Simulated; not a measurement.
Values are calculated unless marked as measured or tabulated.
Exchange energies: the exact (Fock) value of the Kohn-Sham orbitals and density-functional approximations, in hartree. Species: Ga2+ [Ar] 3d10 4s1; Ra [Rn] 7s2; Sb4+ [Kr] 4d10 5s1; Hg2+ [Xe] 4f14 5d10; Al6+ [He] 2s2 2p3. Code: a radial shooting solver on a logarithmic mesh with Libxc functionals. Model: non-relativistic Kohn-Sham, r2SCAN, spin-polarised, spherical densities, point nucleus; meta-GGA in the generalised Kohn-Sham scheme. Every spin shell is full or empty, so the densities are truly spherical. Functionals are evaluated on that one density, not self-consistently.

functional      Ga2+        Ra      Sb4+      Hg2+      Al6+
exact       -73.0498  -401.334  -162.732  -344.859  -14.3631
LDA          -68.862   -386.49   -154.79   -331.71   -12.932
revPBE       -73.042   -400.10   -162.21   -343.95   -14.331
OPTX         -73.735   -409.13   -164.74   -351.39   -14.350
AM05         -69.251   -387.21   -155.35   -332.41   -13.175
SOGGA        -71.221   -394.16   -158.97   -338.61   -13.723
G96          -73.411   -403.01   -163.24   -346.43   -14.342
EV93         -73.320   -398.98   -162.22   -343.09   -14.679
APBE         -73.529   -402.06   -163.16   -345.67   -14.406
TPSS         -73.162   -399.35   -162.21   -343.37   -14.383
revTPSS      -72.627   -397.55   -161.19   -341.74   -14.312
SCAN         -73.317   -401.34   -162.97   -345.04   -14.366
r2SCAN       -73.140   -400.38   -162.54   -344.26   -14.338
MS2          -72.893   -398.48   -161.73   -342.55   -14.378
Tao-Mo       -72.736   -397.82   -161.36   -341.97   -14.353

Run times: 5 timed runs behind this needed 0.15 to 0.44 s of wall time each (median 0.29 s), on one thread (processor not recorded).
